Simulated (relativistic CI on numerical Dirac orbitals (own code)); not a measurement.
Computed by Dirac-Coulomb-Breit CI, KLI orbitals optimised for each configuration, model QED (radiative potential, 1s self-energy scaled to tabulated hydrogen-like ionisation energies), unscaled Slater integrals (own radial code, finite nucleus).

The strongest absorption lines from the ground level of an ion, among the configurations computed and to levels below about 8330 eV (vacuum wavelength in Å, gf): 1.9563 (0.48), 2.2315 (0.068), 2.3976 (1.7), 2.4483 (0.14), 2.8901 (0.45), 7.4637 (0.8), 18.486 (0.54), 35.211 (0.015).

(1) Which ion is it?
A. Cm⁷⁸⁺
B. No⁸⁴⁺
C. Cm⁸⁰⁺
D. Th⁷²⁺

Results:

(1) A. Cm⁷⁸⁺ has 18 electrons and the ground level 3s2.3p6 1S_0; the strongest line goes to 3s2.3p5.4d 1P°_1. The pattern of lines fixes the number of electrons, and along that sequence the line energies rise steadily with the charge (about as its square where n changes within one kind of shell, about linearly where n is kept but much faster in heavy ions where fine structure, which grows about as Z⁴, sets the gap, and irregularly where shells cross), which fixes Z. Configurations outside the model, such as inner-shell arrays, can give stronger lines. At this charge energies of transitions that change n are usually good to better than 1 %, and those within a shell (Δn = 0) to a few per cent.

LS names give the leading component of a level, which can be under half, so a name can repeat, a term be missing and a line seem to break the LS rules.

Cost: the calculation behind this needed 1.8 s of wall time on one thread of Arm Neoverse V1. The host was shared with other jobs.
